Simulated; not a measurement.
Reactions of C$_{2}$H$_{5}$BO, SMILES `OB1CC1`.

Calculated with an electronic-structure code (gas phase, PBE0-D4/def2-TZVP geometries, no zero-point term in ΔE). CCSD(T)/CBS is the MP2 limit (def2-TZVPP, def2-QZVPP) plus CCSD(T) − MP2 in def2-TZVPP, frozen cores. This one scheme is used for every species. DFT in def2-TZVPP. For Ga outer-core shells are correlated without core-valence functions, which leaves a few kJ/mol of doubt a bond. Scalar relativity is left out up to krypton. Each species was taken in one conformer, which may not be the lowest.

```csv
reaction,B2PLYP (kJ/mol),ωB97M-V (kJ/mol)
`OB1CC1` + `CNC(C)N` → `CB1CC1` + `CNC(N)O`,119,116
`OB1CC1` + H–F → `FB1CC1` + H₂O,1,1
`OB1CC1` + `[SiH3][BH][GaH2]` → `[SiH3]BB1CC1` + `[OH][GaH2]`,3,11
`OB1CC1` → `B/C=C/O`,96,107
`OB1CC1` + HCl → `ClB1CC1` + H₂O,41,41
`OB1CC1` → `CBC=O`,100,112
`OB1CC1` → `BC1CO1`,215,219
`OB1CC1` + `[OH][AlH2]` → `[AlH2][O]B1CC1` + H₂O,-2,-1
`OB1CC1` → `B1CCO1`,-7,-7
`OB1CC1` + BH₃ → `BB1CC1` + H₂O,96,95
```

(1) Give the CCSD(T)/CBS values in the same order. (Best estimate.)

Largest T1 diagnostic: 0.016, for `[SiH3]BB1CC1`.

Results:

(1) The program gave: 121, 3, 8, 102, 35, 107, 216, -7, -11, 89 kJ/mol.

Wall times of runs on species here (2 to 15 atoms): PBE0-D4/def2-TZVPP single point (20 runs), 0.15 to 7 s each; PBE0-D4/def2-TZVP vibrational analysis (16 runs), 0.8 s to 5.1 min each. They ran on 2 to 4 threads of various AMD EPYC, Arm Neoverse and Intel Xeon processors (where recorded). Some hosts were shared, and the program was a development build.
